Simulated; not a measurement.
Input:

```yaml
crystal:
  periodic: [false, false, false]
  atoms:
    - { symbol: W, position_ang: [0.0, 0.0, 0.0] }
    - { symbol: O, position_ang: [0.0, 0.0, 2.29] }
    - { symbol: H, position_ang: [-0.9095, -0.2814, 2.6271] }
    - { symbol: H, position_ang: [1.72, 0.0, 0.0] }
    - { symbol: H, position_ang: [0.0, 1.72, 0.0] }
    - { symbol: H, position_ang: [-1.72, 0.0, 0.0] }
    - { symbol: H, position_ang: [0.0, -1.72, 0.0] }
    - { symbol: H, position_ang: [0.0, 0.0, -1.72] }
    - { symbol: Si, position_ang: [1.827, 1.9032, 0.8766] }
    - { symbol: H, position_ang: [2.883, 1.2483, 1.643] }
    - { symbol: H, position_ang: [2.4126, 2.5833, -0.275] }
    - { symbol: H, position_ang: [1.1461, 2.8789, 1.7227] }
    - { symbol: H, position_ang: [0.9132, 0.9513, 2.0928] }
basis:
  gaussian: { orbitals: def2-SVP }
hamiltonian:
  xc: blyp
  dispersion: d4
relax:
  f_tol: 0.15
  max_steps: 25
  restrain:
    - { distance: [0, 8], at: 3.68, k: 30.0 }
    - { distance: [12, 1], at: 2.21, k: 30.0 }
    - { distance: [0, 1], at: 1.94, k: 30.0 }
    - { distance: [12, 8], at: 1.46, k: 30.0 }
```

Command:

```bash
$ dft run input.yaml --threads 4 --pin off --max-ram 5120MiB --backend cpu --events-out ev --progress --plain --runs-dir out
```

Hardware: 4 threads of Arm Neoverse V1, with other jobs on the host.

Question: Roughly how long does this run take, and how much memory?

Answer: 33 s, with a peak of 0.17 GiB, for 19 ionic steps.
